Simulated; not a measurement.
```yaml
crystal:
  periodic: [false, false, false]
  atoms:
    - {symbol: O, position_ang: [-1.076584, -0.939804, -0.902908]}
    - {symbol: C, position_ang: [-0.313203, -0.939167, 0.309221]}
    - {symbol: Si, position_ang: [0.551291, 0.718518, 0.446692]}
    - {symbol: O, position_ang: [1.404973, 1.004900, -0.911600]}
    - {symbol: F, position_ang: [-0.632804, 1.791387, 0.590057]}
    - {symbol: H, position_ang: [-1.814468, -0.334048, -0.790320]}
    - {symbol: H, position_ang: [0.418778, -1.745669, 0.212587]}
    - {symbol: H, position_ang: [-0.934503, -1.182556, 1.180363]}
    - {symbol: H, position_ang: [1.463385, 0.901550, 1.594179]}
    - {symbol: H, position_ang: [1.016433, 0.673689, -1.725372]}
basis:
  gaussian: {orbitals: pcseg-2, nuclear_model: gaussian}
hamiltonian: {xc: {name: HF}}
correlation: {method: mp2, frozen_orbitals: {O: 9}}
```

```sh
$ dft run in.yaml --threads 4 --pin off --events-out ev --progress --plain --max-ram 10444MiB
```

Question: How does the program answer? (Estimate.)

Answer: The calculation gave: The program refused the input.
```
Functional definition: HF
Error: "frozen_orbitals" has no count for C
```
